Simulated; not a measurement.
Starting geometry of a relaxation: BHN (intended: SMILES [B]=N), all coordinates scaled by 1.25.

```xyz
3

B      1.4471    -0.0560     0.0320
N     -0.1036     0.0010    -0.0024
H     -1.3435     0.0550    -0.0296
```
Charge 0, spin multiplicity 2.

**Question.** Describe the outcome of relaxing it with PBE-D3(BJ)/def2-TZVP, unrestricted.

**Answer.** After 7 energy evaluations the energy has fallen by 69.7 kcal/mol and the intended bonds are there. Against the start: Newly counted as bonds: N2–H3 (1.24 → 1.00 Å). The end point (C∞v): minimum.

Final geometry:
```xyz
3

B      1.1617    -0.0461     0.0256
N     -0.0810     0.0032    -0.0018
H     -1.0807     0.0429    -0.0239
```

At the end point <S²> = 0.77. Bonds are judged by distance (1.2 times the sum of covalent radii, 1.32 for bridging hydrogen, 1.5 where pieces are held stiffly; atoms across a flat four-ring of two O, N, S or halogen bridges, and doubly bridged s-block atoms, are not joined).
